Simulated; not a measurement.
Kr, 36 electrons, occupied as [Ar] 3d10 4s2 4p5.5 5p0.5 (fractional occupations, a model configuration). Calculated with a radial shooting solver on a logarithmic mesh with Libxc functionals: scalar-relativistic Kohn-Sham, PBEsol, spin-polarised, spherical densities, finite nucleus; open shells are filled with parallel spins first; Fermi nuclear charge, rms radius 4.1884 fm.

Normalised radial functions P(r) = r R(r), r in bohr:

r,5p up
0.001635,0.0001
0.002685,0.0002
0.004373,0.0004
0.007124,0.0011
0.0117,0.0026
0.01906,0.0058
0.03105,0.0122
0.05099,0.0224
0.08306,0.0313
0.1353,0.0244
0.2222,-0.0131
0.362,-0.0503
0.5897,-0.0191
0.9683,0.0694
1.577,0.0913
2.57,-0.0184
4.22,-0.1895
6.874,-0.3373
11.2,-0.2940
18.39,-0.0813
29.96,-0.0053

5p up: eigenvalue -0.880 eV, 3 radial nodes at r = 0.194, 0.662, 2.42 bohr, <r> = 9.37 bohr, 90 % of the charge inside 13.8 bohr.

Time and hardware: the run behind this took 0.32 s on one thread (processor not recorded).
